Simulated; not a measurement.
Results of a calculation; reference values are marked as such.
Kinetic energies: the exact non-interacting value of the Kohn-Sham orbitals and orbital-free approximations, as 100 (|E| - |E exact|)/|E exact|, negative where the magnitude is too small. Species: Ne [Ne]; Tl40+ [Kr] 4d5; No2+ [Rn] 5f14; Sb39+ [Ne] 3s2; Bi3+ [Hg]. Code: a radial shooting solver on a logarithmic mesh with Libxc functionals. Model: non-relativistic Kohn-Sham, r2SCAN, spin-polarised, spherical densities, point nucleus; meta-GGA in the generalised Kohn-Sham scheme. Every spin shell is full or empty, so the densities are truly spherical. Functionals are evaluated on that one density, not self-consistently.

| functional | Ne | Tl40+ | No2+ | Sb39+ | Bi3+ |
|---|---|---|---|---|---|
| exact (hartree) | 128.640 | 17972.3 | 32788.6 | 4973.37 | 20093.7 |
| Thomas-Fermi | -8.48 | -4.96 | -4.25 | -6.54 | -4.55 |
| von Weizsacker | -29.70 | -62.35 | -67.38 | -45.96 | -65.02 |
| TF + vW | +61.82 | +32.69 | +28.37 | +47.50 | +30.44 |
| TF + vW/9 | -0.67 | -0.77 | -0.63 | -0.54 | -0.66 |
| TF + vW/5 | +5.58 | +2.57 | +2.27 | +4.27 | +2.45 |
| APBEK | +0.04 | -0.03 | +0.06 | +0.27 | +0.06 |
| Pearson | -2.48 | -0.98 | -0.75 | -1.29 | -0.81 |
| DePristo-Kress | -0.35 | -0.25 | -0.19 | +0.06 | -0.18 |

Run times: 5 timed runs behind this took 0.16 to 0.47 s of wall time each (median 0.24 s), on one thread (processor not recorded).
